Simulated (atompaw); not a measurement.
**Scattering properties, PAW (atompaw) potential for Li (Z = 3)**

```
Element                 : Li
Generator               : atompaw 4.2.0.5
Type                    : PAW
Functional              : PBE
Relativity              : scalar-relativistic
Frozen core             : [He]
Valence charge          : 1
Reference configuration : 2s1 2p0
Partial waves           : 2s (bound): rc 2.10 bohr; 2s channel at 2.85 Ry: rc 2.10 bohr; 2p (bound, empty): rc 3.00 bohr; 2p channel at 2.3 Ry: rc 3.00 bohr
Local potential         : ultrasoft scheme with l = 2 at 0 Ry, radius 2.70 bohr
Core correction         : smooth core density matched at 2.85 bohr
Augmentation charge     : gaussian compensation charge, radius 2.52 bohr; PAW radius 3.00 bohr; waves and projectors: custom rrkj gramschmidtortho
```

The phase is arctan(r·u′/u) with u = r·R(r), unwrapped; energies in Ry, scanned from -2 to 5 Ry. A pole is an energy at which the radial function vanishes at the test radius. The pseudo phase is shifted by a multiple of π to meet the all-electron one at the reference energy, and phase errors are pseudo minus all-electron; the curves can meet again beyond the range given. Levels narrower than the energy grid can be missing from the lists of poles.

| channel | radius (bohr) | reference energy (Ry) | poles, all-electron | poles, pseudo | unbroken range about the reference energy with phases within 0.05 rad | phase error 1 Ry above the reference energy (rad) |
| --- | --- | --- | --- | --- | --- | --- |
| s | 3.00 | -0.21 | 1.01 | 1.00 | the whole range | -0.001 |
| p | 3.00 | -0.08 | 0.94, 4.67 | 0.96 | the whole range | +0.007 |

Phases in the p channel:

```
E (Ry)  all-electron  pseudo
 -2.00         1.322   1.325
 -1.76         1.304   1.307
 -1.52         1.281   1.284
 -1.28         1.252   1.254
 -1.04         1.211   1.214
 -0.80         1.151   1.154
 -0.56         1.053   1.056
 -0.32         0.864   0.865
 -0.08         0.397   0.397
  0.16        -0.571  -0.566
  0.40        -1.177  -1.169
  0.64        -1.418  -1.411
  0.88        -1.545  -1.538
  1.12        -1.633  -1.627
  1.36        -1.710  -1.704
  1.60        -1.793  -1.787
  1.84        -1.905  -1.901
  2.08        -2.097  -2.095
  2.32        -2.533  -2.533
  2.56        -3.442  -3.429
  2.80        -4.086  -4.065
  3.04        -4.346  -4.325
  3.28        -4.473  -4.451
  3.52        -4.548  -4.526
  3.76        -4.599  -4.576
  4.00        -4.638  -4.613
  4.24        -4.668  -4.641
  4.48        -4.694  -4.664
  4.72        -4.717  -4.684
  4.96        -4.739  -4.701
```

The atompaw run behind this took 1.4 s of wall time on one thread (processor not recorded).
